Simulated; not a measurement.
Species: Sg2+. Configuration: [Rn] 5f14 6d3 7s0.5 7p0.5 (fractional occupations, a model configuration). Method: scalar-relativistic Kohn-Sham, r2SCAN, spin-polarised, spherical densities, finite nucleus; open shells are filled with parallel spins first (spin-orbit coupling, left out, can overturn this in heavy ions); meta-GGA in the generalised Kohn-Sham scheme; Fermi nuclear charge, rms radius 5.97 fm (estimated from 0.836 A^(1/3) + 0.57 fm); computed with a radial shooting solver on a logarithmic mesh with Libxc functionals.

Normalised radial functions P(r) = r R(r), r in bohr:

```
   r/bohr * 6p up, o 6p down, + 6d up (the largest magnitude, 1.03, reaches the edge; | marks zero, & curves that meet)
 0.001986                             &
 0.002735                             +&
 0.003766                             +&
 0.005186                             +&
 0.007142                             + &
 0.009835                             +  &
  0.01354                             +   &
  0.01865                             |+   &
  0.02548                             |+   &
  0.03509                             | + &
  0.04833                             &   +
  0.06655                        &    |    +
  0.09165                      &      |   +
   0.1262                          &  +
   0.1738                        +    |      &
   0.2394                       +     |        &
    0.327                           & +
   0.4503               &             |       +
   0.6202                       &     |       +
    0.854                          +  |              *o
    1.176              +              |                          &
     1.62        +                    |                    &
     2.23           +                 |        o*
    3.072                   +         | o*
    4.196                         +   &
    5.779                            +&
    7.958                             &
    10.96                             &
```

6p up: eigenvalue -61.129 eV, 4 radial nodes at r = 0.0490, 0.139, 0.313, 0.683 bohr, <r> = 1.37 bohr, 90 % of the charge inside 1.97 bohr. 6p down: eigenvalue -59.196 eV, 4 radial nodes at r = 0.0490, 0.139, 0.313, 0.683 bohr, <r> = 1.35 bohr, 90 % of the charge inside 1.93 bohr. 6d up: eigenvalue -22.110 eV, 3 radial nodes at r = 0.128, 0.329, 0.800 bohr, <r> = 2.03 bohr, 90 % of the charge inside 3.05 bohr.

Time and hardware: the run behind this took 0.34 s (wall time) on one thread (processor not recorded).
